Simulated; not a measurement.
Start from `CC(N)C=O` and change one atom or group to get `CBC(C)N`.

PBE0-D4/def2-TZVP geometries, multiplicity 1. Each molecule was computed in one conformer, which needn't be the lowest.

```
                                      property  `CC(N)C=O`
size of the dipole moment (PBE/def2-TZVPP) / D        2.96
           LUMO energy (B3LYP/def2-TZVPP) / eV       -0.99
            LUMO energy (PBE0/def2-TZVPP) / eV       -0.69
           HOMO energy (B3LYP/def2-TZVPP) / eV       -7.00
         HOMO–LUMO gap (B3LYP/def2-TZVPP) / eV        6.01
          HOMO–LUMO gap (PBE0/def2-TZVPP) / eV        6.50
```

(1) What does the change do to each property? (Best estimate.)

## Answers

(1) Computed: 
```tsv
property	`CBC(C)N`	shift
size of the dipole moment (PBE/def2-TZVPP) / D	1.24	-1.72
LUMO energy (B3LYP/def2-TZVPP) / eV	-0.96	0.03
LUMO energy (PBE0/def2-TZVPP) / eV	-0.72	-0.03
HOMO energy (B3LYP/def2-TZVPP) / eV	-6.51	0.49
HOMO–LUMO gap (B3LYP/def2-TZVPP) / eV	5.55	-0.46
HOMO–LUMO gap (PBE0/def2-TZVPP) / eV	6.01	-0.49
```

Dipoles are sizes alone; their direction can turn.

B3LYP here is the variant with VWN-RPA as its local correlation; programs differ in this.

Positive LUMOs are unbound, so they and the gaps depend on the basis.

Wall times of runs on species here (12 to 15 atoms): PBE0-D4/def2-TZVPP single point (2 runs), 2.4 to 3.4 s each; PBE0-D4/def2-TZVP relaxation (2 runs), 28 to 53 s each; PBE0-D4/def2-TZVP vibrational analysis, 89 s. They ran on 4 threads of Arm Neoverse V1 or Intel Xeon 6975P-C. The hosts were shared, and the program was a development build.
